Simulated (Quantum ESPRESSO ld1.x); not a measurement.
The numbers below are computed, except where a source is named.
Problem. All-electron atom: Es XLIII in [Ar] 3d10 4s2 4p5 4d10 4f11 5p1 (not the ground configuration). Level of theory: Dirac Kohn-Sham, PBEsol, spin-unpolarised, spherical densities, point nucleus; open shells are shared between the two j in proportion to 2j + 1 (ld1.x of Quantum ESPRESSO 7.5). Some entries of the table are withheld. Estimate them.

orbital      occ.  eigenvalue (hartree)  <r^2> (bohr^2)  <r> (bohr)
1s1/2           2            -5167.4465       0.0002105     0.01217
2s1/2           2            -1041.9024             (1)     0.05019
2p1/2           2            -1008.7534        0.002074     0.04021
2p3/2           4             -804.3528        0.003229     0.05145
3s1/2           2             -312.5353         0.01979      0.1309
3p1/2           2             -297.6271         0.01763         (2)
3p3/2           4             -249.2777         0.02357         (3)
3d3/2           4             -226.6950         0.01748      0.1221
3d5/2           6             -217.3131         0.01903      0.1278
4s1/2           2             -122.9231         0.08677      0.2771
4p1/2     1.66667             -116.0846         0.08521      0.2735
4p3/2     3.33333             -102.1436          0.1076      0.3080
4d3/2           4              -91.6260          0.1024      0.2986
4d5/2           6              -89.0397          0.1087      0.3080
4f5/2     4.71429              -75.5078         0.09245      0.2842
4f7/2     6.28571              -74.7470         0.09505      0.2885
5s1/2           0              -63.5876          0.2897      0.5094
5p1/2    0.333333                   (4)          0.2966      0.5144
5p3/2    0.666667                   (5)          0.3536      0.5620
5d3/2           0              -50.5721          0.3666         (6)
5d5/2           0              -49.6016          0.3822         (7)
5f5/2           0              -43.7929          0.3912      0.5865
5f7/2           0              -43.5073          0.3976      0.5914
6p1/2           0              -37.6443          0.7636      0.8268
6p3/2           0              -35.1391          0.8754      0.8853

Solution. 
(1) 2s1/2 <r^2> (bohr^2): 0.003061
(2) 3p1/2 <r> (bohr): 0.1224
(3) 3p3/2 <r> (bohr): 0.1423
(4) 5p1/2 eigenvalue (hartree): -60.4658
(5) 5p3/2 eigenvalue (hartree): -55.3617
(6) 5d3/2 <r> (bohr): 0.5701
(7) 5d5/2 <r> (bohr): 0.5822

Run time: the run behind this took 1 s of wall time on one thread (processor not recorded).
